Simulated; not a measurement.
A set of 12 reactions (bond dissociation), with CCSD(T)/CBS values in kJ/mol:

```
                                                            reaction     ΔE
                      `O[SiH2][S][GeH3]` → `[S][GeH3]`• + `O[SiH2]`•  406.4
              `[CH3][Al]([SiH3])[SH]` → `[CH3][Al][SH]`• + `[SiH3]`•  305.3
              `[SiH3][SiH2]S[SiH3]` → `[SiH3][S]`• + `[SiH2][SiH3]`•  374.9
`[F][Al]([F])[N]([SiH3])[SiH3]` → `[F][Al][F]`• + `[SiH3][N][SiH3]`•  491.6
                           `CCBC[SiH3]` → `[BH]CC`• + `[CH2][SiH3]`•  461.1
                `F[SiH2][Si](F)(Cl)Cl` → F• + `F[Si]([SiH2])(Cl)Cl`•  622.7
                            `CC[O][GaH][F]` → `[F][GaH]`• + `CC[O]`•  428.1
                              `C[O][GaH][Br]` → `C[O][Ga][Br]`• + H•  362.7
                                `C[SiH2]OCF` → `[O]CF`• + `C[SiH2]`•  498.2
                  `[CH3][SnH]([F])[SiH3]` → F• + `[CH3][SnH][SiH3]`•  512.9
                   `O[SiH2][S][GeH3]` → `[OH]`• + `[SiH2][S][GeH3]`•  543.4
                                `C[O][GaH][Br]` → Br• + `C[O][GaH]`•  424.0
```

Isolated molecules relaxed with PBE0-D4/def2-TZVP; ΔE leaves out vibrations. CCSD(T)/CBS adds triple-zeta CCSD(T) − MP2 to the extrapolated MP2 energy (def2 sets, frozen cores). This one scheme is used for every species, atoms too. DFT in def2-TZVPP. B3LYP here is the variant with VWN-RPA as its local correlation; programs differ in this. Open shells (•) are unrestricted, without spin–orbit coupling. Spin–orbit coupling would lower the free atoms: a little for F; clearly for Br. def2 core potentials past Kr. Bonds to Br, Ga, Ge, Sn are less sure, by a few kJ/mol each and by 10 to 20 or more in all where they break to atoms, as the def2 sets lack core-valence functions. Scalar relativity is left out up to krypton. One conformer a species, not always the lowest.

Question: Give the mean, mean absolute and largest difference (level minus CCSD(T)/CBS, kJ/mol) for: B97M-V, r2SCANh-D4, r2SCAN0-D4, ωB97M-V, revPBE, r2SCAN, PBE0, B3LYP, MP2/def2-TZVPP, SCS-MP2/def2-TZVPP, HF/def2-QZVPP, HF/CBS(def2), MP2/CBS(def2), CCSD/CBS(def2). (Estimate.)

Answer: the program gave:
| level | mean | mean absolute | largest |
| --- | --- | --- | --- |
| B97M-V | -18.9 | 18.9 | -40.4 |
| r2SCANh-D4 | -32.8 | 32.8 | -51.3 |
| r2SCAN0-D4 | -34.8 | 34.8 | -53.7 |
| ωB97M-V | -9.2 | 10.2 | -31.5 |
| revPBE | -56.2 | 56.2 | -88.2 |
| r2SCAN | -33.5 | 33.5 | -54.0 |
| PBE0 | -33.2 | 33.2 | -54.6 |
| B3LYP | -41.4 | 41.4 | -65.6 |
| MP2/def2-TZVPP | 7.1 | 12.5 | 25.7 |
| SCS-MP2/def2-TZVPP | -1.1 | 7.5 | 14.0 |
| HF/def2-QZVPP | -132.1 | 132.1 | -170.3 |
| HF/CBS(def2) | -132.1 | 132.1 | -169.7 |
| MP2/CBS(def2) | 22.4 | 24.4 | 38.9 |
| CCSD/CBS(def2) | -8.7 | 8.7 | -11.9 |

The largest T1 diagnostic in the set is 0.021, for `[O]CF`• (customary mark 0.045).

CCSD(T)/CBS is a level of theory with its own doubt, and the functionals carry their triple-zeta basis error, so these figures describe this set and don't rank the functionals.

Wall-clock times of runs on species here (2 to 16 atoms): PBE0-D4/def2-TZVPP single point (30 runs), 0.41 to 12 s each on 2 to 4 threads; r2SCANh-D4/def2-TZVPP single point (30 runs), 0.71 to 24 s each on 2 to 4 threads; wB97M-V/def2-TZVPP single point (30 runs), 1.1 to 38 s each on 2 to 4 threads; CCSD(T)/def2-QZVPP single point (6 runs), 2.7 to 73 s each on 2 threads, plus one NVIDIA H100 GPU for 2 of the runs; PBE0-D4/def2-TZVP relaxation (30 runs), 1.4 s to 2.1 min each on 2 to 4 threads; PBE0-D4/def2-TZVP vibrational analysis (30 runs), 2.7 s to 5.3 min each on 2 to 4 threads. They ran on various AMD EPYC, Arm Neoverse and Intel Xeon processors (where recorded). Some hosts and some GPUs were shared, so the times are rough. The program was a development build.
